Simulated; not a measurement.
Task: Species: Cm. Configuration: [Rn] 5f7 6d1 7s2. Calculated with a radial shooting solver on a logarithmic mesh with Libxc functionals: scalar-relativistic Kohn-Sham, HCTH/407, spin-unpolarised, spherical densities, finite nucleus; Fermi nuclear charge, rms radius 5.8153 fm. Some entries of the table are withheld. Estimate them.

orbital,occ.,eigenvalue (eV),r(max) (bohr)
1s,2,-128669.0,0.007514
2s,2,-24480.35,0.04521
2p,6,-20043.91,0.03909
3s,2,-6273.028,0.1283
3p,6,-5053.114,(1)
3d,10,-4060.331,0.1081
4s,2,-1642.341,(2)
4p,6,-1244.003,0.3064
4d,10,-866.2237,0.3089
4f,14,(3),0.2657
5s,2,-375.0447,0.5848
5p,6,(4),0.6516
5d,10,-122.3010,0.7298
6s,2,-56.4280,1.230
6p,6,-26.3438,1.479
5f,7,(5),0.9118
7s,2,-4.5106,3.240
6d,1,-2.0961,2.215

Result: 
(1) 3p r(max) (bohr): 0.1321
(2) 4s r(max) (bohr): 0.2849
(3) 4f eigenvalue (eV): -474.2555
(4) 5p eigenvalue (eV): -248.9189
(5) 5f eigenvalue (eV): -7.5275

Cost: the calculation behind this took 0.19 s of wall time on one thread (processor not recorded).
